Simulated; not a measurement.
Og, 118 electrons, occupied as [Rn] 5f14 6d10 7s2 7p5 7d1 (a chosen configuration; the ground configuration is not known). Calculated with a radial shooting solver on a logarithmic mesh with Libxc functionals: non-relativistic Kohn-Sham, PBE, spin-unpolarised, spherical densities, point nucleus; relativity is left out, which matters for an element this heavy.

Normalised radial functions P(r) = r R(r), r in bohr:

| r | 6p |
|---|---|
| 0.002013 | 0.0078 |
| 0.002839 | 0.0148 |
| 0.004005 | 0.0275 |
| 0.005649 | 0.0495 |
| 0.007969 | 0.0853 |
| 0.01124 | 0.1379 |
| 0.01586 | 0.2023 |
| 0.02237 | 0.2534 |
| 0.03155 | 0.2359 |
| 0.04486 | 0.0785 |
| 0.06328 | -0.1932 |
| 0.08926 | -0.3538 |
| 0.1259 | -0.0940 |
| 0.1776 | 0.4043 |
| 0.2505 | 0.3141 |
| 0.3534 | -0.4616 |
| 0.4985 | -0.5424 |
| 0.7031 | 0.5140 |
| 0.9918 | 1.1879 |
| 1.399 | 0.8041 |
| 1.973 | 0.2461 |
| 2.806 | 0.0315 |
| 3.958 | 0.0015 |
| 5.583 | 0.0000 |
| 7.876 | 0.0000 |
| 11.11 | 0.0000 |
| 15.67 | 0.0000 |
| 22.1 | 0.0000 |

6p: eigenvalue -102.97 eV, 4 radial nodes at r = 0.0500, 0.134, 0.291, 0.606 bohr, <r> = 1.08 bohr, 90 % of the charge inside 1.52 bohr.

Timing: the calculation behind this took 0.23 s of wall time on one thread (processor not recorded).
